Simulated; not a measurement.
The numbers below are computed, except where a source is named.
Dynamic dipole polarisability and lines of the silver ion Ag+, [Kr] 4d10. Code: a radial shooting solver on a logarithmic mesh with Libxc functionals. Model: scalar-relativistic Kohn-Sham, PBE, spin-unpolarised, spherical densities, finite nucleus; Fermi nuclear charge, rms radius of each element as measured or else 0.836 A^(1/3) + 0.57 fm. Time-dependent linear response with the Hartree and adiabatic LDA kernel, continuum included through the Sternheimer equations, no spin-orbit coupling, so fine structure and intercombination lines are absent. Lines are the poles of the dipole polarisability below minus the highest occupied eigenvalue, found on a grid refined at the orbital gaps; the lowest seven at most are given, and weak or close lines can be missed. The first line takes the name of the lowest orbital gap if no other gap lies below it; otherwise a line is named after a gap within 0.6 % of it, if that gap stands alone.

photon energy (eV)  alpha (bohr^3)
0                            10.82
0.770                        10.86
1.797                        11.01
2.824                        11.30
3.851                        11.77
4.878                        12.50
5.905                        13.67
6.932                        15.70
7.959                        19.94
8.986                        34.50
10.013                      -94.02
11.040                      -7.730
12.067                      0.8427
13.094                       5.511
14.121                       4.036

Lines (eV, oscillator strength): 9.807 (126.4 nm, 4d-5p), f = 0.561; 13.808 (89.79 nm, 4d-6p), f = 0.0398. Higher lines, where found, are left out when the end of the mesh affects them. Those listed give 41 % of the static polarisability (sum of f/w^2). Orbital energy gaps for comparison: 4d-5p 9.344 eV; 4d-6p 13.751 eV. At laser wavelengths: 1550 nm 10.86, 1064 nm 10.90, 780 nm 10.97, 532 nm 11.14, 355 nm 11.58, 266 nm 12.32, 193 nm 14.54 bohr^3.

Timing: the calculation behind this took 6.6 s of wall time on one thread (processor not recorded).
